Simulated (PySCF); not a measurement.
## Predicted spectroscopic data

- GFN2-xTB structure
- J: B3LYP/pcJ-1 (spin–dipole term left out of most H,H and C,H couplings)
- PBE0/pcSseg-1 with gauge-including orbitals
- run in PySCF
- relativity neglected, fast rotation and ring inversion assumed for equivalent nuclei, single conformer, gas phase

Referencing at the same level of theory: TMS for $^{1}$H (σ = 31.72 ppm), $^{13}$C (σ = 186.93 ppm). Multiplet labels drop J under 1 Hz and among equivalent protons, and merge close values. Unscaled 3J(H,H) run several per cent high. Where no couplings were computed, multiplicities follow the n + 1 count of equivalent neighbours, and m marks all less simple cases (inequivalent or close neighbours, rings, F or P nearby). Vicinal couplings that depend on rotamer populations or ring flexing (ring, CH–CH, X–H and H–F types) are those of the one conformer. Shifts are as computed. Against solution values, carbons near 30 ppm lie about +3 ppm off and those near 130 ppm about +5 ppm. Of 1211 compounds with measured shifts, 218 miss one by over three times the rms of a fit or turn the order of signals round; such compounds aren't used in these exercises.

Compound 1 (C5H8N2). $^{1}$H NMR (500 MHz, computed): δ 6.70 (m, 1H), 6.14 (m, 1H), 6.07 (m, 1H), 5.58 (m, 1H), 5.52 (m, 1H), 1.81 (s, 3H). $^{13}$C{$^{1}$H} NMR (computed): δ 147.2, 131.9, 121.0, 113.6, 11.6. Structure: `C=C/C(C)=N/N=C`.

Compound 2 (C5H8N2). $^{1}$H NMR (500 MHz, computed): δ 7.20 (dd, J = 16.7, 10.8 Hz, 1H), 6.22 (t, J = 2.7 Hz, 1H), 3.93 (dd, J = 10.8, 2.4 Hz, 1H), 3.55 (dd, J = 16.7, 2.4 Hz, 1H), 3.49 (m, 2H), 2.91 (m, 2H). $^{13}$C{$^{1}$H} NMR (computed): δ 141.5, 135.9, 81.9, 45.0, 35.9. Structure: SMILES C=CN1CCC=N1.

Compound 3 (C5H8O2). $^{1}$H NMR (500 MHz, computed): δ 7.97 (m, 1H), 5.07 (m, 1H), 4.82 (m, 1H), 2.44 (q, 2H), 1.16 (t, 3H). $^{13}$C{$^{1}$H} NMR (computed): δ 176.8, 149.3, 100.8, 30.8, 10.4. Structure: vinyl propionate.

Wall time of the runs with 15 atoms in the input: PBE0/pcSseg-1 NMR shielding (3 runs), 14 to 19 s each; B3LYP/pcJ-1 indirect spin-spin coupling, 2.3 min. They ran on one thread of Arm Neoverse V2 (where recorded). This isn't a like-for-like benchmark. Some hosts were shared with other jobs.
